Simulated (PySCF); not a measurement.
**NQR parameters of `[H][W-]1234(<-[N]#[O+])(<-[N]#[O+])<-[cH]5[cH]->1[cH]->2[cH-]->3[cH]->45`, C$_{5}$H$_{6}$N$_{2}$O$_{2}$W**

Geometry:
```csv
atom,x (Å),y (Å),z (Å)
W1,0.014,0.021,-0.889
C2,-1.294,0.044,1.127
C3,-0.258,1.015,1.241
C4,0.989,0.329,1.246
C5,0.723,-1.066,1.133
C6,-0.684,-1.236,1.051
H7,-2.364,0.246,1.102
H8,-0.398,2.092,1.333
H9,1.972,0.788,1.341
H10,1.466,-1.862,1.114
H11,-1.207,-2.185,0.952
N12,1.483,-0.043,-1.973
O13,2.480,-0.063,-2.577
N14,-0.835,1.212,-1.984
O15,-1.392,2.035,-2.593
H16,-0.730,-1.363,-1.557
```

Level of theory for the field gradients with picture change: PBE0/pcSseg-1 (x2c-TZVPall-2c with s functions decontracted on W), two-component X2C with spin–orbit coupling (screened-nuclear two-electron part), gas phase, Gaussian nuclear model, PBE0-D3(BJ)/def2-SVP geometry (PySCF 2.14.0).

Quadrupole moments (barn): 17O -0.02558, 14N 0.02044.

Task: Give Vzz, the asymmetry η and eQq/h.

Result: 
```
nucleus    atoms  Vzz (au)     η  eQq/h (MHz)
    17O  O13/O15    -1.549  0.46         9.31
    14N  N12/N14     0.599  0.35         2.88
```

Task: What do the heavy atoms' gradients become without picture change?

Result: 
```csv
atoms,with picture change,without
W1,-0.941,-0.577
```

Vzz in au. Without picture change the untransformed operator acts on decoupled orbitals, whose amplitude near the nucleus is too large, though p and d parts of opposite sign can make the total fall.

Cost: the PySCF run behind this (16 atoms in its input) took 29 min (wall time) on one thread of Intel Xeon Platinum 8259CL, with a peak memory of 2.3 GiB. The host was shared with other jobs.
